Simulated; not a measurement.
Q: Neutral lawrencium: order these configurations by energy. Method: Dirac Kohn-Sham, BLYP, spin-unpolarised, spherical densities, finite nucleus; Fermi nuclear charge, rms radius of each element as measured or else 0.836 A^(1/3) + 0.57 fm; computed with a radial shooting solver on a logarithmic mesh with Libxc functionals. Sub-shells are occupied by j as written (lower j first in brackets). [Rn] 5f14 6d(3/2: 1, 5/2: 0) 7s1 7p(1/2: 1, 3/2: 0); [Rn] 5f14 6d(3/2: 1, 5/2: 0) 7s2; [Rn] 5f14 6d(3/2: 2, 5/2: 0) 7s1; [Rn] 5f14 7s1 7p(1/2: 2, 3/2: 0); [Rn] 5f14 7s2 7p(1/2: 1, 3/2: 0).

A: From the lowest, in eV above it: [Rn] 5f14 6d(3/2: 1, 5/2: 0) 7s2 0.000; [Rn] 5f14 7s2 7p(1/2: 1, 3/2: 0) 0.193; [Rn] 5f14 6d(3/2: 1, 5/2: 0) 7s1 7p(1/2: 1, 3/2: 0) 3.453; [Rn] 5f14 6d(3/2: 2, 5/2: 0) 7s1 3.540; [Rn] 5f14 7s1 7p(1/2: 2, 3/2: 0) 4.014.

Time and hardware: 5 timed runs behind this needed 0.29 to 5.5 s of wall time each (median 0.31 s), on one thread (processor not recorded).
